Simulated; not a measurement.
Results at the PBE0-D4/def2-TZVP geometry: HOMO–LUMO gap (PBE/def2-TZVPP) 3.47 eV; size of the dipole moment (B3LYP/def2-TZVPP) 1.56 D; LUMO energy (B3LYP/def2-TZVPP) -3.03 eV.

Each molecule was computed in one conformer, which needn't be the lowest.

(1) Which molecule gave them?
A. `[OH][SnH3]`
B. `O=C=[N][SnH3]`
C. `C[CH2][SnH]([F])[F]`
D. `C[O][Sn]([Cl])([Cl])[Cl]`

Results:

(1) D. The others give `C[CH2][SnH]([F])[F]`: 5.76, 4.10, -0.96; `O=C=[N][SnH3]`: 5.35, 3.57, -0.95; `[OH][SnH3]`: 5.28, 1.67, -0.83.

B3LYP here is the variant with VWN-RPA as its local correlation; programs differ in this.

Wall-clock times of runs on species here: PBE0-D4/def2-TZVP vibrational analysis (4 runs), 21 s to 5.1 min each. They ran on 4 threads of Arm Neoverse V1 or Arm Neoverse V2 (where recorded). Some shared hosts; development build.
